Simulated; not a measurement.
A geometry optimisation was started from the structure below. AlBF6, start arrangement: two intended bridges, planar ring.

```xyz
8

Al     0.0000     0.0000    -1.2887
B      0.0000     0.0000     1.3812
F      0.0000     1.5415    -2.1788
F      0.0000    -1.5415    -2.1788
F      0.0000     1.2211     2.0862
F      0.0000    -1.2211     2.0862
F      1.3833     0.0000     0.0463
F     -1.3833     0.0000     0.0463
```
Charge 0, spin multiplicity 1.

Calculation: PBE0-D3(BJ)/def2-TZVP, restricted as run.

After 8 energy evaluations the energy has fallen by 3.02 eV and the atoms rearrange to a network that is three-dimensional, 8 bonds (1 Al with 4 neighbours, 1 B with 4 neighbours, 4 F with 1 neighbour, 2 F with 2 neighbours). Against the start: Newly counted as bonds: B2–F7 (1.92 → 1.54 Å), B2–F8 (1.92 → 1.54 Å). The end point (C2v): minimum.

Final geometry:
Bond lengths (Å): Al1–F3 1.626, Al1–F4 1.626, Al1–F7 1.800, Al1–F8 1.800, B2–F5 1.318, B2–F6 1.318, B2–F7 1.539, B2–F8 1.539; angles (°): F3–Al1–F4 123.5, F3–Al1–F7 111.9, F3–Al1–F8 111.9, F4–Al1–F7 111.9, F4–Al1–F8 111.9, F7–Al1–F8 75.8, F5–B2–F6 121.4, F5–B2–F7 109.9, F5–B2–F8 109.9, F6–B2–F7 109.9, F6–B2–F8 109.9, F7–B2–F8 91.9, Al1–F7–B2 96.1, Al1–F8–B2 96.1.

Bonds are judged by distance (1.2 times the sum of covalent radii, 1.32 for bridging hydrogen, 1.5 where pieces are held stiffly; atoms across a flat four-ring of two O, N, S or halogen bridges, and doubly bridged s-block atoms, are not joined).
